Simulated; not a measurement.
`N=C(F)CCl` + `N[SiH2]S` → `N[SiH](S)CCl` + `N=CF`  (formal exchange of groups at a C–C bond)

Isolated molecules relaxed with PBE0-D4/def2-TZVP; ΔE leaves out vibrations. CCSD(T)/CBS adds triple-zeta CCSD(T) − MP2 to the extrapolated MP2 energy (def2 sets, frozen cores). This one scheme is used for every species. DFT in def2-TZVPP. B3LYP here is the variant with VWN-RPA as its local correlation; programs differ in this. Each species was taken in one conformer, which may not be the lowest.

`N=C(F)CCl`:

Cartesian coordinates in Å:
```
N -0.297 -1.650 -0.237
C -0.522 -0.436 -0.351
F -1.597 -0.029 -1.037
C 0.200 0.779 0.151
Cl 1.645 0.379 1.078
H 0.548 -1.804 0.307
H 0.492 1.400 -0.697
H -0.470 1.360 0.786
```

`N[SiH2]S`:

Cartesian coordinates in Å:
```
N -1.208 0.728 0.241
Si 0.127 -0.332 0.296
S 1.636 0.225 -1.132
H -1.291 1.475 0.908
H -1.696 0.929 -0.616
H -0.248 -1.730 -0.038
H 0.638 -0.258 1.687
H 2.042 -1.037 -1.347
```

`N[SiH](S)CCl`:

Z-matrix (Å, degrees):
```
Si
S 1 2.142
C 1 1.882 2 109.0
N 1 1.709 2 118.2 3 -120.9
H 1 1.483 2 103.2 3 118.1
H 2 1.345 1 93.7 3 54.6
Cl 3 1.791 1 109.2 2 -68.8
H 3 1.090 1 111.7 2 173.0
H 3 1.089 1 112.1 2 50.0
H 4 1.009 1 117.9 2 78.8
H 4 1.008 1 119.7 2 -60.9
```

`N=CF`:

```xyz
5

N     0.607   -0.293    0.676
C    -0.282    0.134   -0.078
F    -1.395    0.649    0.432
H     1.389   -0.653    0.137
H    -0.318    0.164   -1.168
```

(1) Is it downhill or uphill in electronic energy at CCSD(T)/CBS, and by how much? (Estimate.)

(2) What do these levels give: B3LYP-D4, ωB97X-V, ωB97M-V, B2PLYP, PBE, PBE0, HF/def2-TZVPP, HF/def2-QZVPP, MP2/def2-QZVPP, SCS-MP2/def2-QZVPP, MP2/CBS(def2), CCSD/CBS(def2)? (An estimate is asked.)

Largest T1 diagnostic among the species: 0.013.

Answers

(1) The calculation gave: Downhill: ΔE = -28.2 kJ/mol.

(2) The calculation gave: B3LYP-D4 -29.0, ωB97X-V -24.1, ωB97M-V -27.8, B2PLYP -24.4, PBE -22.9, PBE0 -21.9, HF/def2-TZVPP -17.0, HF/def2-QZVPP -16.9, MP2/def2-QZVPP -29.8, SCS-MP2/def2-QZVPP -26.9, MP2/CBS(def2) -30.4, CCSD/CBS(def2) -26.8 kJ/mol.

In def2-TZVPP, CCSD(T) changes the Hartree–Fock value by −9.8 kJ/mol (the triples alone add −1.4 kJ/mol) and MP2 changes it by −12.0 kJ/mol. The D4 term adds −7.7 kJ/mol with B3LYP and −4.5 kJ/mol with PBE0; it sums over pairs of atoms, weighted by their polarisabilities, and B3LYP, whose exchange is more repulsive, gets the larger term.

Wall-clock times of runs on species here (5 to 11 atoms): PBE0-D4/def2-TZVPP single point (4 runs), 0.75 to 4.4 s each on 2 to 4 threads; wB97X-V/def2-TZVPP single point (4 runs), 2.4 to 9.5 s each on 2 to 4 threads; wB97M-V/def2-TZVPP single point (4 runs), 2.8 to 15 s each on 2 to 4 threads; MP2/def2-QZVPP single point (3 runs), 14 to 32 s each on 2 to 4 threads; PBE0-D4/def2-TZVP vibrational analysis (3 runs), 18 s to 2.4 min each on 2 threads; CCSD(T)/def2-QZVPP single point, 5.7 min on 2 threads. They ran on Arm Neoverse V1 or Arm Neoverse V2. The hosts were shared, and the program was a development build.
